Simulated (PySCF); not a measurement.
Species: C6H3FN2S.
Geometry (GFN2-xTB, Å), atoms numbered from 1 in this order:
```xyz
13
C6H3FN2S angstrom
F     -2.672   -1.282    0.036
C     -1.487   -0.646    0.023
C     -1.500    0.753    0.076
C     -0.318    1.457    0.065
C      0.869    0.739   -0.002
S      2.517    1.249   -0.039
N      3.034   -0.343   -0.117
N      2.125   -1.189   -0.117
C      0.870   -0.681   -0.055
C     -0.333   -1.388   -0.042
H     -2.450    1.260    0.126
H     -0.311    2.534    0.107
H     -0.347   -2.464   -0.080
```

The calculation used TDDFT CAM-B3LYP/def2-SVPD, vertical, gas phase, core orbitals frozen in the response in PySCF 2.14.0, density-fitted response routines.

Frontier orbitals with the atoms that hold most of them (Löwdin shares over 4%, at most four atoms; ? is withheld):

```tsv
orbital	ε (eV)	atoms
HOMO-3	-10.82	S6 32%, C5 13%, C10 12%, C9 12%
HOMO-2	-9.25	C3 23%, C9 15%, N7 13%, C5 12%
HOMO-1	-9.01	N8 40%, N7 33%, S6 14%, C9 8%
HOMO	-8.63	?
LUMO	?	?
LUMO+1	0.13	C5 19%, C4 16%, C2 16%, C10 13%
LUMO+2	0.40	S6 62%, N7 9%, C5 7%, H12 7%
```

Problem. Give the leading atoms of the LUMO.

Solution. N7 (bonded to N and S) 24%; N8 (bonded to C and N) 14%; C3 (bonded to 2 C and H) 13%; S6 (bonded to C and N) 11%. By element: nitrogen 38%, carbon 13% or more, sulfur 11%.

Problem. Which atoms hold the HOMO, and with what shares?

Solution. S6 (bonded to C and N) 24%; C10 (bonded to 2 C and H) 15%; C2 (bonded to 2 C and F) 14%; C4 (bonded to 2 C and H) 11%. By element: carbon 40% or more, sulfur 24%.

Problem. What is the LUMO energy, and the HOMO–LUMO gap?

Solution. ε(LUMO) = -1.14 eV; the gap is 7.49 eV (0.2752 hartree).

Problem. The HOMO–LUMO gap is 7.49 eV. Where does the response calculation put the lowest singlet, and from which orbitals?

Solution. S1 is at 3.88 eV (f = 0.0020), 3.61 eV below the gap, made of HOMO-1→LUMO (91%). Its leading pair isn't HOMO and LUMO; the energies of that pair differ by 7.87 eV. 

Problem. One configuration dominates each of S1, S2, S3 and S6. Which, and how do the shares of the two leading atoms of either orbital change from the occupied to the empty one?

Solution. 
- S1 (3.88 eV, f 0.0020), HOMO-1→LUMO (91%): N8 40% → 14%, N7 33% → 24%
- S2 (4.57 eV, f 0.050), HOMO→LUMO (87%): S6 24% → 11%, C10 15% → at most 12%, N7 at most 12% → 24%, N8 at most 12% → 14%
- S3 (5.31 eV, f 0.097), HOMO-2→LUMO (78%): C3 23% → 13%, C9 15% → at most 12%, N7 13% → 24%, N8 at most 12% → 14%
- S6 (6.14 eV, f 0.0000), HOMO-1→LUMO+1 (95%): N8 40% → at most 13%, N7 33% → at most 13%, C5 at most 6% → 19%, C4 at most 6% → 16%

Cost: the TDDFT CAM-B3LYP/def2-SVPD run behind this (13 atoms in its input) took 2 min of wall time on one thread (processor not recorded).
